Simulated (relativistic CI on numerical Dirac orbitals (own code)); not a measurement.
## Electric-dipole transitions in Fl⁶³⁺

Calculated at this level of theory: Dirac-Coulomb-Breit CI, KLI orbitals optimised for each configuration, a model potential for QED, unscaled Slater integrals (own radial code, finite nucleus).

Configuration list (outside the closed core [Ar] 3d10 4p6 4d10): 4s²4f⁵, 4s²4f⁴5s, 4s²4f³5s², 4s²4f⁴5p, 4s4f⁶, 4s²4f³5s5p, 4s²4f³5p², 4s²4f⁴6s. Levels of other configurations are missing.

```tsv
λ vac (nm)	Lower	Upper	A (s⁻¹)	log gf	S velocity/length
1.7229	4s²4f⁵ ⁴G°5/2 [1]	4s²4f⁴5s ⁴H7/2 [199]	1.49e+07	-5.28	0.48
1.8238	4s²4f⁵ ⁴G°7/2 [2]	4s²4f⁴5s ²H9/2 [200]	2.15e+06	-5.97	0.57
1.8287	4s²4f⁵ ⁴G°7/2 [2]	4s²4f⁴5s ⁴H7/2 [199]	6.97e+06	-5.55	0.53
1.8462	4s²4f⁵ ²H°9/2 [7]	4s²4f⁴5s ²H9/2 [200]	8.24e+06	-5.38	0.53
1.8507	4s²4f⁵ ²I°11/2 [8]	4s²4f⁴5s ²H9/2 [200]	2.28e+07	-4.93	0.56
1.8513	4s²4f⁵ ²H°9/2 [7]	4s²4f⁴5s ⁴H7/2 [199]	6.54e+06	-5.57	0.58
1.8852	4s²4f⁵ ²H°11/2 [13]	4s²4f⁴5s ²H9/2 [200]	7.42e+06	-5.40	0.58
1.9558	4s²4f⁵ ⁶H°9/2 [16]	4s²4f⁴5s ²H9/2 [200]	9.50e+05	-6.26	0.38
1.9680	4s²4f⁵ ⁶F°5/2 [17]	4s²4f⁴5s ⁴H7/2 [199]	8.44e+05	-6.41	0.62
1.9683	4s²4f⁵ ⁶H°11/2 [21]	4s²4f⁴5s ²H9/2 [200]	4.80e+05	-6.56	0.62
1.9828	4s²4f⁵ ⁴G°7/2 [26]	4s²4f⁴5s ²H9/2 [200]	3.45e+06	-5.69	0.53
1.9842	4s²4f⁵ ⁴I°9/2 [27]	4s²4f⁴5s ²H9/2 [200]	6.53e+05	-6.41	1.04
1.9887	4s²4f⁵ ⁴G°7/2 [26]	4s²4f⁴5s ⁴H7/2 [199]	8.18e+06	-5.41	0.68
1.9898	4s²4f⁵ ⁴H°9/2 [33]	4s²4f⁴5s ²H9/2 [200]	8.54e+06	-5.30	0.56
1.9901	4s²4f⁵ ⁴I°9/2 [27]	4s²4f⁴5s ⁴H7/2 [199]	2.00e+06	-6.02	0.39
1.9912	4s²4f⁵ ²H°11/2 [35]	4s²4f⁴5s ²H9/2 [200]	1.05e+07	-5.21	0.64
1.9957	4s²4f⁵ ⁴H°9/2 [33]	4s²4f⁴5s ⁴H7/2 [199]	4.33e+06	-5.68	0.81
2.0099	4s²4f⁵ ⁴G°5/2 [39]	4s²4f⁴5s ⁴H7/2 [199]	4.19e+06	-5.69	0.64
2.0137	4s²4f⁵ ²H°11/2 [42]	4s²4f⁴5s ²H9/2 [200]	1.43e+07	-5.06	0.64
2.0158	4s²4f⁵ ²F°7/2 [41]	4s²4f⁴5s ⁴H7/2 [199]	2.53e+06	-5.91	0.41
2.0203	4s²4f⁵ ⁴G°5/2 [43]	4s²4f⁴5s ⁴H7/2 [199]	3.72e+06	-5.74	0.64
2.0212	4s²4f⁵ ²H°11/2 [46]	4s²4f⁴5s ²H9/2 [200]	7.85e+06	-5.32	0.66
2.0240	4s²4f⁵ ²G°9/2 [48]	4s²4f⁴5s ²H9/2 [200]	6.39e+06	-5.41	0.29
2.0245	4s²4f⁵ ²F°7/2 [49]	4s²4f⁴5s ²H9/2 [200]	7.84e+05	-6.32	0.56
2.0306	4s²4f⁵ ²F°7/2 [49]	4s²4f⁴5s ⁴H7/2 [199]	1.94e+06	-6.02	0.69
2.0475	4s²4f⁵ ⁴I°9/2 [53]	4s²4f⁴5s ²H9/2 [200]	8.48e+06	-5.27	0.44
2.0538	4s²4f⁵ ⁴I°9/2 [53]	4s²4f⁴5s ⁴H7/2 [199]	1.35e+06	-6.16	1.73
2.0614	4s²4f⁵ ²H°11/2 [57]	4s²4f⁴5s ²H9/2 [200]	4.55e+06	-5.54	0.69
2.0969	4s²4f⁵ ⁴F°5/2 [65]	4s²4f⁴5s ⁴H7/2 [199]	1.74e+06	-6.04	0.69
2.1222	4s²4f⁵ ²H°9/2 [71]	4s²4f⁴5s ²H9/2 [200]	2.81e+06	-5.72	0.44
```

Terms are leading LS components. Brackets give the number of a level in order of energy, since labels repeat. The list gives strong lines, with weight on those to low levels, among the lowest 200 of 2907 levels, so that lines to higher ones, which can be the strongest, are missing. Levels whose partners in the same complex of configurations lie outside the list can be far off, and so can their lines. Rates are taken at the computed energies, electric ones in the length gauge. A velocity-to-length ratio far from 1 marks an uncertain rate.

At this charge energies of transitions that change n are usually good to better than 1 %, and those within a shell (Δn = 0) to a few per cent.

LS names give the leading component of a level, which can be under half, so a name can repeat, a term be missing and a line seem to break the LS rules.

Run time: the run behind this took 0.97 s on one thread (processor not recorded).
